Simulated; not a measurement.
Exchange energies: the exact (Fock) value of the Kohn-Sham orbitals and density-functional approximations, in hartree. Species: Eu2+ [Xe] 4f7; N [He] 2s2 2p3; Be [He] 2s2; Ra+ [Rn] 7s1. All-electron calculation, non-relativistic Kohn-Sham, PBE, spin-polarised, spherical densities, point nucleus. Program: a radial shooting solver on a logarithmic mesh with Libxc functionals. Every spin shell is full or empty, so the densities are truly spherical. Functionals are evaluated on that one density, not self-consistently.

[
 {"functional": "exact", "Eu2+": "-230.091", "N": "-6.57138", "Be": "-2.65953", "Ra+": "-401.218"},
 {"functional": "LDA", "Eu2+": "-220.40", "N": "-5.8791", "Be": "-2.3099", "Ra+": "-386.42"},
 {"functional": "RPBE", "Eu2+": "-229.86", "N": "-6.6025", "Be": "-2.6777", "Ra+": "-400.13"},
 {"functional": "PW91", "Eu2+": "-230.45", "N": "-6.5547", "Be": "-2.6428", "Ra+": "-401.23"},
 {"functional": "PW86", "Eu2+": "-229.73", "N": "-6.6246", "Be": "-2.6792", "Ra+": "-399.37"},
 {"functional": "OPTX", "Eu2+": "-233.95", "N": "-6.5757", "Be": "-2.6611", "Ra+": "-409.05"},
 {"functional": "SOGGA", "Eu2+": "-225.68", "N": "-6.2789", "Be": "-2.5128", "Ra+": "-394.08"},
 {"functional": "B86b", "Eu2+": "-230.39", "N": "-6.5800", "Be": "-2.6568", "Ra+": "-401.02"},
 {"functional": "APBE", "Eu2+": "-231.04", "N": "-6.6214", "Be": "-2.6759", "Ra+": "-401.96"},
 {"functional": "TPSS", "Eu2+": "-229.55", "N": "-6.6046", "Be": "-2.6728", "Ra+": "-399.25"},
 {"functional": "MS2", "Eu2+": "-228.91", "N": "-6.6045", "Be": "-2.6758", "Ra+": "-398.38"},
 {"functional": "TASK", "Eu2+": "-225.56", "N": "-6.4065", "Be": "-2.6049", "Ra+": "-394.03"},
 {"functional": "MVS", "Eu2+": "-230.45", "N": "-6.5637", "Be": "-2.6510", "Ra+": "-401.32"}
]

Time and hardware: 4 timed runs behind this needed 0.08 to 0.32 s of wall time each, on one thread of Arm Neoverse V2. The hosts were shared, so the times are rough.
